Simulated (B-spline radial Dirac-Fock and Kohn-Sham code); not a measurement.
## Compton profile of U⁵⁹⁺

System: uranium as U⁵⁹⁺, configuration [Ar] 3d10 4s2 4p3.

The run's input, task.json:

```json
{"items": [{
  "Z": 92,
  "q": 59,
  "cfg": [[1, 0, 2], [2, 0, 2], [2, 1, 6], [3, 0, 2], [3, 1, 6], [3, 2, 10], [4, 0, 2], [4, 1, 3]],
  "A": 238,
  "rrms": 5.8571,
  "do": ["scatter"],
  "s": [0.0, 0.05, 0.1, 0.15, 0.2, 0.25, 0.3, 0.35, 0.4, 0.45, 0.5, 0.6, 0.7, 0.8, 0.9, 1.0, 1.1, 1.2, 1.4, 1.6, 1.8, 2.0, 2.5, 3.0, 3.5, 4.0, 5.0, 6.0],
  "pz": [0, 0.1, 0.14, 0.21, 0.3, 0.43, 0.61, 0.88, 1.3, 1.8, 2.6, 3.8, 5.4, 7.8, 11.0, 16.0, 23.0, 33.0, 48.0, 69.0, 99.0],
  "hv_scatter": [2000, 5000, 17479.3, 30000, 100000, 200000, 500000, 1000000]
}]}
```

Command: `python xray_run.py task.json out`

The computed values come from a B-spline atomic structure program: the impulse approximation on configuration-average Dirac-Fock orbitals. pz is in atomic units of momentum; subshell profiles are per electron, for a selection of subshells; open shells are spread over both j values by their weights.

```
  pz   J total  J 1s1/2   J 3d3/2   J 4s1/2   J 4p3/2
   0     1.105  0.00743    0.0236    0.0961    0.0652
0.43     1.103  0.00743    0.0236    0.0951    0.0652
0.61     1.100  0.00743    0.0236    0.0942    0.0652
0.88     1.095  0.00743    0.0236    0.0921    0.0652
 1.3     1.084  0.00743    0.0236    0.0876    0.0650
 1.8     1.066  0.00742    0.0236    0.0805    0.0646
 2.6     1.026  0.00742    0.0236    0.0666    0.0628
 3.8    0.9493  0.00740    0.0236    0.0447    0.0563
 5.4    0.8354  0.00737    0.0235    0.0234    0.0413
 7.8    0.6873  0.00731    0.0232    0.0135    0.0181
  11    0.5476  0.00719    0.0216    0.0123   0.00737
  16    0.3669  0.00694    0.0164   0.00396   0.00598
  23    0.1963  0.00646   0.00814   0.00151   0.00134
  33   0.09044  0.00563   0.00225  0.000825  0.000530
  48   0.03508  0.00429  0.000316  9.59e-05  0.000318
  69   0.01311  0.00272  2.96e-05  4.70e-05  7.63e-05
  99  0.004755  0.00135  2.15e-06  3.07e-05  1.10e-05
```

J(0) = 1.105. The 4s1/2 subshell gives the largest part, 17 %.

Mean momentum ⟨p⟩ by subshell (a.u.): 1s1/2 111, 2s1/2 39.6, 2p1/2 51.4, 2p3/2 41.4, 3s1/2 20.1, 3p1/2 23.8, 3p3/2 21.0, 3d3/2 25.0, 3d5/2 24.1, 4s1/2 12.5, 4p1/2 14.0, 4p3/2 13.0.
